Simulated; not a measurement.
# A barrier at the coupled-cluster level

Start structure (Si₂H₈SeO, closed shell), relaxed at PBE0-D4/def2-TZVP:

```
12
angstrom
Si 0.0723 0.4763 0.1965
H 1.0182 -0.1471 -0.7650
O -1.4650 0.1220 -0.2560
Si -2.5320 -1.0474 -0.6483
H 0.2064 1.9511 0.1793
H 0.3140 -0.0570 1.5612
H 3.8419 -0.0567 1.0380
Se 3.3554 1.3194 1.1851
H -2.8203 -1.9040 0.5328
H -1.9874 -1.9027 -1.7371
H -3.7872 -0.4040 -1.1079
H 3.7837 1.6499 -0.1786
```

The step: Si₂H₆O ([SiH3][O][SiH3]) + H₂Se → Si₂H₆SeO ([SiH3][O][SiH2][SeH]) + H₂; bonds formed: Si1–Se8, H2–H7; bonds broken: Si1–H2, H7–Se8. Computed with an electronic-structure code (basis: def2-TZVPP and def2-QZVPP); correlated methods freeze the cores. Filled d shells of the heavier atoms are correlated. The def2 sets are not built for correlating such inner shells, so the correlated values are less sure here. Extrapolation: Hartree–Fock as exp(−7.88 √X), correlation as X^−2.97. Energies below are by CCSD(T) at an estimated basis limit (MP2 extrapolated from triple and quadruple zeta, plus CCSD(T) − MP2 in triple zeta).

**Question.** What are the electronic barrier and the energy of the step, from the start structure to the end structure? (Judge from chemistry; the value comes from the calculation.)

**Answer.** By the calculation: Barrier 176.9 kJ/mol; step energy -47.7 kJ/mol (downhill); reverse barrier, their difference, 224.6 kJ/mol. Barrier and step energy count from the start structure, the reverse barrier from the end structure.

The saddle point: One imaginary mode of 808i cm⁻¹.
```csv
pair,start (Å),saddle (Å),end (Å)
Si1–Se8,3.53,2.63,2.28
H2–H7,3.35,0.91,0.75
Si1–H2,1.49,1.73,5.29
H7–Se8,1.47,1.96,3.32
```

Zero-point energy (harmonic, PBE0-D4): ZPE is 182.8 kJ/mol at the start and 181.8 kJ/mol at the saddle, so the barrier goes from 176.9 to 175.9 kJ/mol.

No T1 diagnostic of these runs exceeds 0.012.

Labels in which every atom is bracketed show which atoms are joined, not bond orders.

For scale, one of the runs: CCSD(T)/def2-TZVPP, 275 basis functions, launched by `dft run in.yaml --threads 8 --pin off --events-out ev --progress --plain --max-ram 19148MiB`. The run took 2.7 min on 8 CPU threads of an Arm Neoverse V2 (shared host), with 7.1 GiB of host memory at its peak.
